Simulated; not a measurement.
`CC(F)[TeH]` + `NBF` → `NB(F)[TeH]` + `CCF`  (formal exchange of groups at a Te–C bond)

Gas-phase electronic energies from the program, PBE0-D4/def2-TZVP geometries. CCSD(T)/CBS is the MP2 limit (def2-TZVPP, def2-QZVPP) plus CCSD(T) − MP2 in def2-TZVPP, frozen cores. This one scheme is used for every species. Functionals use def2-TZVPP. Elements past krypton have def2 core potentials. For Te outer-core shells are correlated without core-valence functions, which leaves a few kJ/mol of doubt a bond. Each species was taken in one conformer, which may not be the lowest.

```csv
level,ΔE (kJ/mol)
revPBE-D4,-76.6
CAM-B3LYP-D4,-79.1
PBE-QIDH,-86.7
BHLYP,-83.8
LC-ωPBE,-87.2
HF/def2-TZVPP,-89.1
SCS-MP2/def2-QZVPP,-78.6
CCSD/CBS(def2),-80.6
```

Question: What does CCSD(T)/CBS give? (An estimate is asked.)

Answer: Computed: -78.6 kJ/mol. The listed levels differ from it by 2.0, -0.5, -8.1, -5.2, -8.6, -10.5, 0.0, -2.0 kJ/mol.

Largest T1 diagnostic among the species: 0.012.

From BLYP to BHLYP (50 % exact exchange), in def2-TZVPP and without D4, ΔE moves by −10.2 kJ/mol. In def2-TZVPP, CCSD(T) changes the Hartree–Fock value by +9.3 kJ/mol (the triples alone add +2.0 kJ/mol) and MP2 changes it by +7.5 kJ/mol.

CCSD(T)/CBS has its own doubt, a few kJ/mol and more with outer-core shells, so smaller differences from it don't rank the levels.

Wall-clock times of runs on species here (6 to 9 atoms): revPBE-D4/def2-TZVPP single point (4 runs), 0.35 to 1.9 s each on 2 to 4 threads; CCSD(T)/def2-QZVPP single point, 2.8 min on 2 threads. They ran on Arm Neoverse V2 or virtual AMD Turin (where recorded). Some hosts were shared with other jobs. The program was a development build.
